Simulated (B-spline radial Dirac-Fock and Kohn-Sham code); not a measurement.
Magnetic form factor of the 5f shell of Bk³⁺

System: the Bk³⁺ ion, [Rn] 5f7 7p1 (not the ground configuration).

Input file task.json (cfg lists n, l and occupation; rrms is the nuclear radius in fm):

```json
{"items": [{
  "Z": 97,
  "q": 3,
  "cfg": [[1, 0, 2], [2, 0, 2], [2, 1, 6], [3, 0, 2], [3, 1, 6], [3, 2, 10], [4, 0, 2], [4, 1, 6], [4, 2, 10], [4, 3, 14], [5, 0, 2], [5, 1, 6], [5, 2, 10], [5, 3, 7], [6, 0, 2], [6, 1, 6], [7, 1, 1]],
  "A": 247,
  "rrms": 5.8153,
  "do": ["scatter"],
  "s": [0.0, 0.05, 0.1, 0.15, 0.2, 0.25, 0.3, 0.35, 0.4, 0.45, 0.5, 0.6, 0.7, 0.8, 0.9, 1.0, 1.1, 1.2, 1.4, 1.6, 1.8, 2.0, 2.5, 3.0, 3.5, 4.0, 5.0, 6.0],
  "pz": [0, 0.1, 0.2, 0.3, 0.4, 0.5, 0.6, 0.8, 1.0, 1.2, 1.4, 1.6, 1.8, 2.0, 2.5, 3.0, 4.0, 5.0, 7.0, 10.0, 15.0, 20.0, 30.0, 40.0, 60.0, 100.0],
  "hv_scatter": [2000, 8047.8, 17479.3, 20000, 30000, 100000, 200000, 1000000]
}]}
```

Command: `python xray_run.py task.json out`

Level of theory: Dirac-Fock orbitals of the configuration average with a finite nucleus; a radial B-spline solver. ⟨j_K⟩ is the integral of the 5f radial density with the spherical Bessel function j_K(4πsr), s = sin θ/λ.

```tsv
s (Å⁻¹)	⟨j0⟩	⟨j2⟩	⟨j4⟩	⟨j6⟩
0	1.0000	0.0000	0.0000	0.0000
0.05	0.9737	0.0105	0.0000	0.0000
0.1	0.8992	0.0393	0.0007	0.0000
0.15	0.7885	0.0799	0.0033	0.0001
0.2	0.6574	0.1239	0.0091	0.0005
0.25	0.5214	0.1637	0.0185	0.0015
0.3	0.3928	0.1942	0.0312	0.0036
0.35	0.2798	0.2128	0.0461	0.0069
0.4	0.1862	0.2194	0.0615	0.0116
0.45	0.1129	0.2156	0.0762	0.0175
0.5	0.0585	0.2035	0.0890	0.0242
0.6	-0.0038	0.1643	0.1062	0.0388
0.7	-0.0236	0.1184	0.1113	0.0522
0.8	-0.0206	0.0765	0.1062	0.0622
0.9	-0.0084	0.0433	0.0941	0.0679
1	0.0051	0.0199	0.0783	0.0692
1.1	0.0162	0.0054	0.0617	0.0670
1.2	0.0234	-0.0021	0.0460	0.0620
1.4	0.0273	-0.0041	0.0212	0.0476
1.6	0.0225	0.0014	0.0065	0.0321
```

Radial moments of the shell: ⟨r²⟩ = 1.450, ⟨r⁴⟩ = 3.901, ⟨r⁶⟩ = 18.14 in powers of bohr.

Values without a named source are computed, but for edge energies of neutral atoms, which are taken from tables.
